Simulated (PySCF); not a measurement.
**Computed structure and properties of [Ra(NH3)3]2+**

System: [Ra(NH3)3]2+ (singlet); start: template (C3h). Method: PySCF 2.14.0, RKS r2SCAN, Ra CRENBL with ECP78, N def2-SVP, H def2-SVP; non-relativistic Hamiltonian with scalar-relativistic core potentials where named; density fitting; no spin-orbit coupling.

Input of the relaxation:

```python
mol = gto.M(atom='''
Ra     0.00000    -0.00000     0.00000
N      2.88999    -0.00000     0.00000
H      3.28796    -0.46956     0.81330
H      3.28796    -0.46956    -0.81330
H      3.28796     0.93917     0.00000
N     -1.44500     2.50281     0.00000
H     -1.23733     3.08224     0.81330
H     -1.23733     3.08224    -0.81330
H     -2.45733     2.37787     0.00000
N     -1.44500    -2.50281     0.00000
H     -2.05063    -2.61267     0.81330
H     -2.05063    -2.61267    -0.81330
H     -0.83063    -3.31704     0.00000''',
    basis={'Ra': 'CRENBL', 'N': 'def2-SVP', 'H': 'def2-SVP'},
    ecp={'Ra': 'CRENBL'},
    charge=2, spin=0)
mf = dft.RKS(mol, xc='R2SCAN')
mf.grids.atom_grid = (50, 194)
mf = mf.density_fit()  # fitting sets: Ra AutoAux, N def2-universal-JKFIT, H def2-universal-JKFIT
mf.conv_tol = 1e-08; mf.max_cycle = 55
mf.kernel(dm0)  # dm0: converged density of the start geometry
# quasi-Newton relaxation in Cartesian coordinates to a largest gradient under 0.00045 Eh/bohr, steps kept in the point group
```

Run from Python with OMP_NUM_THREADS=2; the lines above give its settings. Where DIIS fails, smearing, a level shift and second-order steps follow.
It took 70 s on 2 threads of Arm Neoverse N1 (shared host), from the converged density of the start.

Course of the relaxation:

| step | energy above end (eV) | largest force component within the symmetry (eV/Å) |
| --- | --- | --- |
| 0 | 0.0609 | 0.717 |
| 1 | 0.0227 | 0.272 |
| 2 | 0.0049 | 0.169 |
| 3 | 0.0028 | 0.139 |
| 4 | -0.0001 | 0.008 |
| 5 | 0.0000 | 0.006 |

Relaxed geometry (C3h):

```xyz
13

Ra    0.0000    0.0000    0.0000
N     2.9319   -0.0003    0.0000
H     3.3736   -0.4642    0.8036
H     3.3736   -0.4642   -0.8036
H     3.3722    0.9282    0.0000
N    -1.4657    2.5392    0.0000
H    -1.2848    3.1537    0.8036
H    -1.2848    3.1537   -0.8036
H    -2.4900    2.4563    0.0000
N    -1.4662   -2.5390    0.0000
H    -2.0888   -2.6895    0.8036
H    -2.0888   -2.6895   -0.8036
H    -0.8823   -3.3845    0.0000
```

| contact | Å |
| --- | --- |
| Ra1–N2 (NH3) | 2.932 |
| Ra1–N6 (NH3) | 2.932 |
| Ra1–N10 (NH3) | 2.932 |

On the finer grid (75, 302):

```
HOMO                                                          : -15.63 eV
LUMO                                                          : -8.71 eV
Dipole about the centre of mass                               : 0.00 D
Set of Mulliken populations of Ra1 outside the core potential : s 2.11, p 6.09, d 0.26
D3(BJ) dispersion energy (not in the energies)                : -0.051 eV
```

```csv
atom,Mulliken (e),Löwdin (e),spin (e)
Ra1,1.54,1.35,0.00
N2,-0.39,-0.12,0.00
H3,0.18,0.11,0.00
H4,0.18,0.11,0.00
H5,0.18,0.11,0.00
N6,-0.39,-0.12,0.00
H7,0.18,0.11,0.00
H8,0.18,0.11,0.00
H9,0.18,0.11,0.00
N10,-0.39,-0.12,0.00
H11,0.18,0.11,0.00
H12,0.18,0.11,0.00
H13,0.18,0.11,0.00
```

No frequency check is given for this geometry.

Taking off one NH3 (charge 0, singlet; the rest: singlet) in vacuum, both parts rigid, costs 1.67 eV; the small basis without counterpoise inflates it. Parting with an electron moved from the ligand to the metal can be far cheaper, even downhill.

Rigid scan of NH3 along the line from its metal:

(distance to N2 (Å), energy (eV)): (2.63, 0.189), (2.73, 0.071), (2.83, 0.014), (2.93, 0.000), (3.03, 0.016), (3.13, 0.052), (3.33, 0.160)

One start shape was tried, so this needn't be the lowest isomer.
